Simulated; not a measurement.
Species: Ca4+. Configuration: [Ne] 3s2 3p4. Method: non-relativistic Kohn-Sham, AM05, spin-unpolarised, spherical densities, point nucleus; computed with a radial shooting solver on a logarithmic mesh with Libxc functionals.

Normalised radial functions P(r) = r R(r), r in bohr:

```
   r/bohr * 2s, o 3s (the largest magnitude, 1.73, reaches the edge; | marks zero, & curves that meet)
 0.004743                             |o *
  0.00539                             |o  *
 0.006127                             | o *
 0.007019                             | o  *
 0.007978                             | o  *
 0.009067                             | o   *
  0.01031                             | o    *
  0.01171                             |  o   *
  0.01331                             |  o    *
  0.01513                             |  o     *
   0.0172                             |   o    *
  0.01954                             |   o     *
  0.02221                             |   o      *
  0.02525                             |   o       *
  0.02869                             |    o      *
  0.03261                             |    o       *
  0.03706                             |    o       *
  0.04212                             |    o       *
  0.04788                             |    o       *
  0.05485                             |   o       *
  0.06234                             |   o      *
  0.07085                             |  o     *
  0.08053                             | o    *
  0.09153                             |o  *
    0.104                             &
   0.1182                         * o |
   0.1344                     *    o  |
   0.1527                 *      o    |
   0.1736             *         o     |
   0.1973         *           o       |
   0.2242     *              o        |
   0.2548   *                o        |
   0.2896  *                  o       |
   0.3292  *                   o      |
   0.3741    *                   o    |
   0.4286       *                    o|
   0.4872          *                  | o
   0.5537              *              |     o
   0.6293                  *          |         o
   0.7153                     *       |            o
   0.8129                        *    |              o
   0.9239                          *  |                o
     1.05                           * |                o
    1.193                            *|              o
    1.356                             *            o
    1.542                             *         o
    1.752                             *       o
    1.991                             *    o
    2.263                             *  o
    2.572                             * o
    2.924                             *o
     3.35                             &
    3.807                             &
    4.327                             &
    4.918                             &
    5.589                             &
    6.353                             &
     7.22                             &
    8.206                             &
```

2s: eigenvalue -467.10 eV, 1 radial node at r = 0.105 bohr, <r> = 0.367 bohr, 90 % of the charge inside 0.571 bohr. 3s: eigenvalue -96.746 eV, 2 radial nodes at r = 0.102, 0.452 bohr, <r> = 1.10 bohr, 90 % of the charge inside 1.63 bohr.

Timing: the run behind this took 0.09 s (wall time) on one thread (processor not recorded).
